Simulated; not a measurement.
Gas-phase electronic energies from the program, PBE0-D4/def2-TZVP geometries. CBS: MP2 limit from def2 TZ/QZ plus the TZ coupled-cluster correction, frozen cores. Functionals use def2-TZVPP. B3LYP here is the variant with VWN-RPA as its local correlation; programs differ in this. def2 core potentials past Kr. For Te outer-core shells are correlated without core-valence functions, which leaves a few kJ/mol of doubt a bond. One conformer a species, not always the lowest.

`OB(O)O[SiH3]` + `[CH3][AlH][Te][SiH3]` → `OB(O)[Te][SiH3]` + `[CH3][AlH][O][SiH3]`  (redistribution)

`OB(O)O[SiH3]`:

Z-matrix (Å, degrees):
```
Si
O 1 1.653
H 1 1.484 2 110.7
H 1 1.484 2 110.7 3 121.9
H 1 1.482 2 106.3 3 -119.0
B 2 1.365 1 130.1 3 -60.9
O 6 1.366 2 120.9 1 180.0
O 6 1.365 2 119.4 1 -0.0
H 7 0.960 6 112.1 2 0.0
H 8 0.960 6 112.6 2 180.0
```

`[CH3][AlH][Te][SiH3]`:

Cartesian coordinates in Å:
```
C -1.585 0.585 0.517
Al -0.270 1.673 -0.421
Te 1.989 0.779 -1.135
Si 1.552 -1.496 -0.211
H -1.778 1.010 1.508
H -2.537 0.603 -0.023
H -1.292 -0.457 0.650
H -0.530 3.191 -0.795
H 0.372 -2.123 -0.858
H 2.756 -2.319 -0.489
H 1.322 -1.446 1.256
```

`OB(O)[Te][SiH3]`:

Cartesian coordinates in Å:
```
O -1.421 -0.438 0.791
B -0.358 0.082 1.452
O -0.444 0.356 2.774
Te 1.601 0.529 0.565
Si 0.913 0.085 -1.782
H -1.256 -0.642 -0.134
H -1.305 0.123 3.138
H 2.001 -0.622 -2.500
H -0.294 -0.797 -1.780
H 0.562 1.323 -2.522
```

`[CH3][AlH][O][SiH3]`:

Cartesian coordinates in Å:
```
C 1.796 1.271 -0.190
Al -0.056 1.012 -0.712
O -0.915 -0.316 -0.122
Si -1.486 -1.669 0.564
H 2.271 0.342 0.135
H 1.861 1.978 0.645
H 2.390 1.695 -1.005
H -0.853 1.993 -1.665
H -2.415 -1.327 1.674
H -0.374 -2.493 1.116
H -2.219 -2.485 -0.441
```

```json
{"level": "PBE-D4", "ΔE (kJ/mol)": "51.0", "difference from CCSD(T)/CBS": "-3.1"}
{"level": "r2SCAN-D4", "ΔE (kJ/mol)": "53.6", "difference from CCSD(T)/CBS": "-0.5"}
{"level": "PBE0-D4", "ΔE (kJ/mol)": "58.7", "difference from CCSD(T)/CBS": "4.6"}
{"level": "B3LYP-D4", "ΔE (kJ/mol)": "50.1", "difference from CCSD(T)/CBS": "-4.0"}
{"level": "ωB97X-V", "ΔE (kJ/mol)": "53.1", "difference from CCSD(T)/CBS": "-1.0"}
{"level": "ωB97M-V", "ΔE (kJ/mol)": "54.1", "difference from CCSD(T)/CBS": "0.0"}
{"level": "B2PLYP", "ΔE (kJ/mol)": "49.5", "difference from CCSD(T)/CBS": "-4.6"}
{"level": "PBE", "ΔE (kJ/mol)": "50.0", "difference from CCSD(T)/CBS": "-4.1"}
{"level": "r2SCAN", "ΔE (kJ/mol)": "53.2", "difference from CCSD(T)/CBS": "-0.9"}
{"level": "PBE0", "ΔE (kJ/mol)": "57.7", "difference from CCSD(T)/CBS": "3.6"}
{"level": "B3LYP", "ΔE (kJ/mol)": "48.7", "difference from CCSD(T)/CBS": "-5.4"}
{"level": "HF/def2-TZVPP", "ΔE (kJ/mol)": "70.2", "difference from CCSD(T)/CBS": "16.1"}
{"level": "MP2/def2-TZVPP", "ΔE (kJ/mol)": "51.3", "difference from CCSD(T)/CBS": "-2.8"}
{"level": "SCS-MP2/def2-TZVPP", "ΔE (kJ/mol)": "51.0", "difference from CCSD(T)/CBS": "-3.1"}
{"level": "CCSD/def2-TZVPP", "ΔE (kJ/mol)": "55.9", "difference from CCSD(T)/CBS": "1.8"}
{"level": "CCSD(T)/def2-TZVPP", "ΔE (kJ/mol)": "53.7", "difference from CCSD(T)/CBS": "-0.4"}
{"level": "HF/def2-QZVPP", "ΔE (kJ/mol)": "68.2", "difference from CCSD(T)/CBS": "14.1"}
{"level": "MP2/def2-QZVPP", "ΔE (kJ/mol)": "50.8", "difference from CCSD(T)/CBS": "-3.3"}
{"level": "SCS-MP2/def2-QZVPP", "ΔE (kJ/mol)": "50.7", "difference from CCSD(T)/CBS": "-3.4"}
{"level": "HF/CBS(def2)", "ΔE (kJ/mol)": "68.0", "difference from CCSD(T)/CBS": "13.9"}
{"level": "MP2/CBS(def2)", "ΔE (kJ/mol)": "51.7", "difference from CCSD(T)/CBS": "-2.4"}
{"level": "CCSD/CBS(def2)", "ΔE (kJ/mol)": "56.3", "difference from CCSD(T)/CBS": "2.2"}
{"level": "CCSD(T)/CBS", "ΔE (kJ/mol)": "54.1", "difference from CCSD(T)/CBS": "0"}
```

Largest T1 diagnostic among the species: 0.012.

In def2-TZVPP, CCSD(T) changes the Hartree–Fock value by −16.6 kJ/mol (the triples alone add −2.2 kJ/mol) and MP2 changes it by −18.9 kJ/mol. From PBE to PBE0 (25 % exact exchange), in def2-TZVPP and without D4, ΔE moves by +7.7 kJ/mol.

CCSD(T)/CBS has its own doubt, a few kJ/mol and more with outer-core shells, so smaller differences from it don't rank the levels.

Wall times of runs on species here (10 to 11 atoms): PBE-D4/def2-TZVPP single point (4 runs), 2.2 to 4.4 s each; r2SCAN-D4/def2-TZVPP single point (4 runs), 3.8 to 7.5 s each; B97M-V/def2-TZVPP single point (3 runs), 7.5 to 12 s each; wB97M-V/def2-TZVPP single point (4 runs), 9 to 20 s each; PBE0-D4/def2-TZVP relaxation (4 runs), 22 to 55 s each; CCSD(T)/def2-TZVPP single point (4 runs), 1.7 to 4.3 min each. They ran on 2 to 4 threads of AMD EPYC 7B13 or Arm Neoverse V1 (where recorded). Some hosts were shared, and the program was a development build.
